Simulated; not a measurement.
Program: an electronic-structure code. Geometries: PBE0-D4/def2-TZVP. ΔE: electronic, gas phase. CCSD(T)/CBS is the MP2 limit (def2-TZVPP, def2-QZVPP) plus CCSD(T) − MP2 in def2-TZVPP, frozen cores. DFT in def2-TZVPP. One conformer a species, not always the lowest.

Consider the ligand exchange at the Si–C bond: `[SiH3]CSSS` + `C[NH][AlH][F]` → `C[N]([SiH3])[AlH][F]` + `CSSS`.

CCSD(T)/CBS gives -56.1 kJ/mol.

Q: Another level gave -49.2 kJ/mol. Which?
A. SCS-MP2/def2-TZVPP
B. r2SCAN-D4/def2-TZVPP
C. HF/def2-TZVPP
D. PBE/def2-TZVPP

A: D. PBE -49.2, r2SCAN-D4 -56.3, SCS-MP2/def2-TZVPP -60.7, HF/def2-TZVPP -67.2 kJ/mol.

Largest T1 diagnostic among the species: 0.014.

From PBE to PBE0 (25 % exact exchange), in def2-TZVPP and without D4, ΔE moves by −3.5 kJ/mol. In def2-TZVPP, CCSD(T) changes the Hartree–Fock value by +9.4 kJ/mol (the triples alone add +1.3 kJ/mol) and MP2 changes it by +8.3 kJ/mol.

CCSD(T)/CBS has its own doubt, a few kJ/mol and more with outer-core shells, so smaller differences from it don't rank the levels.

Wall-clock times of runs on species here (8 to 12 atoms): PBE0-D4/def2-TZVPP single point (4 runs), 3 to 5.5 s each; CCSD(T)/def2-TZVPP single point (4 runs), 84 s to 8.8 min each. They ran on 2 to 4 threads of Arm Neoverse V1 (where recorded). Some hosts were shared with other jobs. The program was a development build.
